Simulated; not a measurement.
Species: Es48+. Configuration: [Kr] 4d10 4f5. Method: non-relativistic Kohn-Sham, PBE, spin-polarised, spherical densities, point nucleus; open shells are filled with parallel spins first (spin-orbit coupling, left out, can overturn this in heavy ions); relativity is left out, which matters for an element this heavy; computed with a radial shooting solver on a logarithmic mesh with Libxc functionals.

X-ray form factor f0, the Fourier transform of the density (f0(0) = 51):

| sin(theta)/lambda (1/angstrom) | f0 (electrons) |
|---|---|
| 0.05 | 50.950 |
| 0.1 | 50.799 |
| 0.15 | 50.548 |
| 0.2 | 50.201 |
| 0.25 | 49.759 |
| 0.3 | 49.228 |
| 0.4 | 47.911 |
| 0.5 | 46.294 |
| 0.6 | 44.426 |
| 0.8 | 40.167 |
| 1 | 35.592 |
| 1.25 | 30.046 |
| 1.5 | 25.212 |
| 2 | 18.453 |

Run time: the run behind this needed 0.15 s of wall time on one thread (processor not recorded).
